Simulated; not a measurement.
Reactions of `CBC[SiH2]O`.

Gas-phase electronic energies from the program, PBE0-D4/def2-TZVP geometries. CCSD(T)/CBS is the MP2 limit (def2-TZVPP, def2-QZVPP) plus CCSD(T) − MP2 in def2-TZVPP, frozen cores. This one scheme is used for every species. For Ge, Se outer-core shells are correlated without core-valence functions, which leaves a few kJ/mol of doubt a bond. Scalar relativity is left out up to krypton. One conformer a species, not always the lowest.

Task: Order these by ΔE at CCSD(T)/CBS, lowest first. (Best estimate.)
A. `CBC[SiH2]O` + `CCOC` → `CBOC` + `CCC[SiH2]O`
B. `CBC[SiH2]O` + `[CH3][GeH2][CH2]Cl` → `CBC[SiH2]C` + `[OH][GeH2][CH2]Cl`
C. `CBC[SiH2]O` + `NC=[Se]` → `CBNC=[Se]` + `C[SiH2]O`
D. `CBC[SiH2]O` + `[NH2][AlH][AlH2]` → `C[BH][AlH][AlH2]` + `NC[SiH2]O`
E. `CBC[SiH2]O` + CH₃OH → `CBCOC` + `O[SiH3]`
F. `CBC[SiH2]O` + `O[SiH](O)O` → `O[SiH2]C[Si](O)(O)O` + `BC`
G. `CBC[SiH2]O` + `C=N[SiH2]N` → `C=N[SiH2][SiH2]O` + `CBCN`
H. `CBC[SiH2]O` + `CC[Si]S` → `O[SiH2]CBS` + `CC[Si]C`

Result: A (-145.0 kJ/mol), C (-100.4 kJ/mol), F (-5.5 kJ/mol), H (+32.1 kJ/mol), B (+54.3 kJ/mol), E (+101.5 kJ/mol), G (+174.3 kJ/mol), D (+244.0 kJ/mol).

Largest T1 diagnostic: 0.017, for `CBNC=[Se]`.

Wall-clock times of runs on species here: PBE0-D4/def2-TZVP vibrational analysis (19 runs), 22 s to 7.5 min each. They ran on 2 to 4 threads of various AMD EPYC, Arm Neoverse and Intel Xeon processors (where recorded). Some shared hosts; development build.
